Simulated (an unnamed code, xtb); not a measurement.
Stretching the C4–H6 bond in C2H5Al (SMILES C=[CH][AlH2]) (multiplicity 1 held, fragments rigid). Energies count from the point at 1.089 Å.
Geometry at that point (charge 0, multiplicity 1):
```csv
atom,x (Å),y (Å),z (Å)
Al,-0.1364,0.1629,1.1626
H,-0.8151,1.5910,1.2176
H,0.1783,-0.6444,2.4857
C,0.2915,-0.5524,-0.5896
C,0.0180,0.1449,-1.6988
H,0.7594,-1.5259,-0.7301
H,0.2417,-0.2199,-2.6984
H,-0.4483,1.1257,-1.6579
```

| level | energy at R = 3.485 Å (kJ/mol) | cost |
|---|---|---|
| GFN2-xTB | 468.2 | - |
| R-HF/cc-pV(D+d)Z | 755.9 | - |
| U-HF/cc-pV(D+d)Z | 348.8 | - |
| R-MP2/cc-pV(D+d)Z | 594.0 | - |
| U-MP2/cc-pV(D+d)Z | 466.0 | - |
| R-SCS-MP2/cc-pV(D+d)Z | 568.4 | - |
| U-SCS-MP2/cc-pV(D+d)Z | 473.8 | - |
| R-CCSD/cc-pV(D+d)Z | 496.9 | - |
| U-CCSD/cc-pV(D+d)Z | 441.3 | - |
| R-CCSD(T)/cc-pV(D+d)Z | 378.7 | - |
| U-CCSD(T)/cc-pV(D+d)Z | 443.3 | - |
| CASSCF(2,2)/cc-pV(D+d)Z | 408.2 | - |
| SC-NEVPT2 on CASSCF(2,2)/cc-pV(D+d)Z | 437.0 | ×2 |
| FIC-NEVPT4(SD) on CASSCF(2,2)/cc-pV(D+d)Z | 439.6 | ×1 |
| FIC-MRCISD on CASSCF(2,2)/cc-pV(D+d)Z | 438.5 | - |
| FIC-MRCISD+Q on CASSCF(2,2)/cc-pV(D+d)Z | 440.2 | ×2 |

The rows run from 348.8 (U-HF/cc-pV(D+d)Z) to 755.9 kJ/mol (R-HF/cc-pV(D+d)Z). In cc-pV(D+d)Z the value moves R-HF 755.9, R-MP2 594.0, R-CCSD 496.9, R-CCSD(T) 378.7, a shift of -377.2 from R-HF to R-CCSD(T). With the bond this far stretched, coupled cluster on a closed-shell reference breaks down: R-CCSD ends too high and R-CCSD(T) too low beside the 437.0 to 440.2 kJ/mol of the NEVPT and MRCI rows, a failure of the method and not the bond's true energy.

Restricted levels (R-, RO-) in cc, def2 and unpolarised 6-31G sets keep to the state of the molecule at rest. Unrestricted levels (U-) break spin symmetry where that is lower. Active spaces are followed from a long bond inwards. Levels need not reach the same state.

Correlated levels freeze the cores.

Doubts at one or more of the structures used: a restricted determinant that unrestricted orbitals would lower (R-HF/cc-pV(D+d)Z, R-MP2/cc-pV(D+d)Z, R-SCS-MP2/cc-pV(D+d)Z, R-CCSD/cc-pV(D+d)Z, R-CCSD(T)/cc-pV(D+d)Z); a spin-contaminated determinant (U-HF/cc-pV(D+d)Z, U-MP2/cc-pV(D+d)Z, U-SCS-MP2/cc-pV(D+d)Z, U-CCSD/cc-pV(D+d)Z, U-CCSD(T)/cc-pV(D+d)Z); other coupled-cluster roots lie near (R-CCSD/cc-pV(D+d)Z, R-CCSD(T)/cc-pV(D+d)Z); T1 above 0.05 (R-CCSD/cc-pV(D+d)Z, R-CCSD(T)/cc-pV(D+d)Z).

Codes used: unnamed code; xtb for the GFN methods.  The GFN methods have no spin term and hold the electronic entropy of 300 K.

Costs are rough ratios of core time to FIC-NEVPT4(SD) on CASSCF(2,2)/cc-pV(D+d)Z (about 2.0 s over the structures, on one shared machine); a dash marks a level with no comparable run of its own.
